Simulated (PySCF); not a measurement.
H$_{2}$N, charge -1, singlet, at a GFN2-xTB geometry (a state made from the parent by changing its charge), atoms displaced at random by about 0.08 Å a coordinate; DF-HF/cc-pVDZ, gradient run with PySCF.

Input for PySCF:
```python
from pyscf import gto, scf

mol = gto.M(
    atom='''
N    -0.12586004    0.16521066   -0.03650494
H    -0.82952522   -0.52553069   -0.15317912
H     0.88000148   -0.54483517    0.07152193
''',
    basis='cc-pvdz',
    charge=-1,
    verbose=4,
)

mf = scf.RHF(mol)
mf = mf.density_fit(auxbasis='def2-universal-jkfit')
mf.kernel()
g = mf.nuc_grad_method()
g.auxbasis_response = False
grad = g.kernel()
```

Output, abridged:

```
PySCF version 2.14.0

[INPUT] verbose = 4
[INPUT] num. atoms = 3
[INPUT] num. electrons = 10
[INPUT] charge = -1
[INPUT] spin (= nelec alpha-beta = 2S) = 0
[INPUT] symmetry False subgroup None
[INPUT] Mole.unit = angstrom
[INPUT] Symbol           X                Y                Z      unit          X                Y                Z       unit  Magmom
[INPUT]  1 N     -0.125860040000   0.165210660000  -0.036504940000 AA   -0.237841005627   0.312202900259  -0.068984338794 Bohr   0.0
[INPUT]  2 H     -0.829525220000  -0.525530690000  -0.153179120000 AA   -1.567575479220  -0.993109074154  -0.289466584802 Bohr   0.0
[INPUT]  3 H      0.880001480000  -0.544835170000   0.071521930000 AA    1.662961786412  -1.029589254331   0.135156859600 Bohr   0.0

nuclear repulsion = 7.03461752127011
number of shells = 11
number of NR pGTOs = 40
number of NR cGTOs = 24
basis = cc-pvdz
ecp = {}

******** <class 'pyscf.df.df_jk.DFRHF'> ********
method = DFRHF
initial guess = minao
damping factor = 0
level_shift factor = 0
DIIS = <class 'pyscf.scf.diis.CDIIS'>
diis_start_cycle = 1
diis_space = 8
diis_damp = 0
SCF conv_tol = 1e-09
SCF conv_tol_grad = None
SCF max_cycles = 50
direct_scf = False
Set gradient conv threshold to 3.16228e-05
Initial guess from minao.
******** <class 'pyscf.df.df.DF'> ********
auxbasis = def2-universal-jkfit
init E= -55.1132949003691
  HOMO = -0.21904265752713  LUMO = 0.112911449379332  gap/eV = 9.03293
cycle= 1 E= -55.3890464167521  delta_E= -0.276  |g|= 0.519  |ddm|= 1.39
  HOMO = 0.124627689360199  LUMO = 0.478404858838141  gap/eV = 9.62677
cycle= 2 E= -55.4387065047314  delta_E= -0.0497  |g|= 0.321  |ddm|= 0.742
  HOMO = 0.00335117954329567  LUMO = 0.456538915800857  gap/eV = 12.33187
cycle= 3 E= -55.4611924575783  delta_E= -0.0225  |g|= 0.0284  |ddm|= 0.251
  HOMO = -0.00460938224674479  LUMO = 0.460674849521826  gap/eV = 12.66103
cycle= 4 E= -55.4617426979996  delta_E= -0.00055  |g|= 0.00906  |ddm|= 0.0573
  HOMO = -0.00922517124453126  LUMO = 0.459533196779559  gap/eV = 12.75556
cycle= 5 E= -55.4618026235921  delta_E= -5.99e-05  |g|= 0.00164  |ddm|= 0.0225
  HOMO = -0.00942989063506428  LUMO = 0.459490511021461  gap/eV = 12.75997
cycle= 6 E= -55.4618048469999  delta_E= -2.22e-06  |g|= 0.000381  |ddm|= 0.00486
  HOMO = -0.00948388173111825  LUMO = 0.45950224295369  gap/eV = 12.76176
cycle= 7 E= -55.4618049834167  delta_E= -1.36e-07  |g|= 0.000111  |ddm|= 0.00129
  HOMO = -0.00949021769092839  LUMO = 0.459497147707577  gap/eV = 12.76180
cycle= 8 E= -55.4618049968737  delta_E= -1.35e-08  |g|= 2.15e-05  |ddm|= 0.00044
  HOMO = -0.00948864396324511  LUMO = 0.459500044910592  gap/eV = 12.76183
cycle= 9 E= -55.4618049974  delta_E= -5.26e-10  |g|= 6.12e-06  |ddm|= 7.44e-05
  HOMO = -0.0094895034166993  LUMO = 0.459500455884617  gap/eV = 12.76187
Extra cycle  E= -55.4618049974351  delta_E= -3.51e-11  |g|= 3.14e-06  |ddm|= 1.61e-05
converged SCF energy = -55.4618049974351

******** <class 'pyscf.df.grad.rhf.Gradients'> for <class 'pyscf.df.df_jk.DFRHF'> ********
unit = Eh/Bohr
--------------- DFRHF gradients ---------------
         x                y                z
0 N    -0.0826036623     0.0031833258    -0.0107795677
1 H     0.0183785089     0.0323885238     0.0035439470
2 H     0.0639135608    -0.0350728491     0.0072118152
----------------------------------------------
```
